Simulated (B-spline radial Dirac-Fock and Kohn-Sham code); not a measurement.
# X-ray scattering factor of Np²⁹⁺

System: neptunium as Np²⁹⁺ in the configuration 1s2 2s2 2p6 3s2 3p6 3d10 4s2 4p6 4d10 4f14 5s2 5p2.

The run's input, task.json:

```json
{"items": [{
  "Z": 93,
  "q": 29,
  "cfg": [[1, 0, 2], [2, 0, 2], [2, 1, 6], [3, 0, 2], [3, 1, 6], [3, 2, 10], [4, 0, 2], [4, 1, 6], [4, 2, 10], [4, 3, 14], [5, 0, 2], [5, 1, 2]],
  "A": 237,
  "rrms": 5.7436,
  "do": ["scatter"],
  "s": [0.0, 0.03, 0.04, 0.06, 0.07, 0.09, 0.12, 0.15, 0.19, 0.24, 0.31, 0.4, 0.51, 0.65, 0.84, 1.07, 1.37, 1.76, 2.25, 2.88, 3.69, 4.72, 6.04],
  "pz": [0, 0.1, 0.2, 0.3, 0.4, 0.5, 0.6, 0.8, 1.0, 1.2, 1.4, 1.6, 1.8, 2.0, 2.5, 3.0, 4.0, 5.0, 7.0, 10.0, 15.0, 20.0, 30.0, 40.0, 60.0, 100.0],
  "hv_scatter": [1000, 8047.8, 10000, 20000, 30000, 50000, 100000, 500000]
}]}
```

Run with: `python xray_run.py task.json out`

Method: Dirac-Fock orbitals of the configuration average with a finite nucleus. Computed with an atomic code on a B-spline grid. f₀ is the Fourier transform of the spherical electron density, S the Waller-Hartree incoherent function, and s = sin θ/λ.

| s (Å⁻¹) | f₀ | S |
| --- | --- | --- |
| 0 | 64.000 | 0.000 |
| 0.03 | 63.957 | 0.037 |
| 0.04 | 63.924 | 0.066 |
| 0.06 | 63.830 | 0.147 |
| 0.07 | 63.769 | 0.200 |
| 0.09 | 63.619 | 0.330 |
| 0.12 | 63.326 | 0.581 |
| 0.15 | 62.953 | 0.897 |
| 0.19 | 62.335 | 1.413 |
| 0.24 | 61.381 | 2.190 |
| 0.31 | 59.740 | 3.478 |
| 0.4 | 57.191 | 5.363 |
| 0.51 | 53.592 | 7.830 |
| 0.65 | 48.607 | 10.976 |
| 0.84 | 41.827 | 15.012 |
| 1.07 | 34.473 | 19.458 |
| 1.37 | 26.948 | 24.554 |
| 1.76 | 20.445 | 30.162 |
| 2.25 | 15.946 | 36.174 |
| 2.88 | 12.885 | 42.388 |
| 3.69 | 9.916 | 47.744 |
| 4.72 | 7.015 | 51.988 |
| 6.04 | 5.180 | 55.499 |

f₀ starts at the number of electrons, 64, and has fallen to half at s ≈ 1.17 Å⁻¹. The sum of ⟨r²⟩ over the electrons is 6.412 bohr².
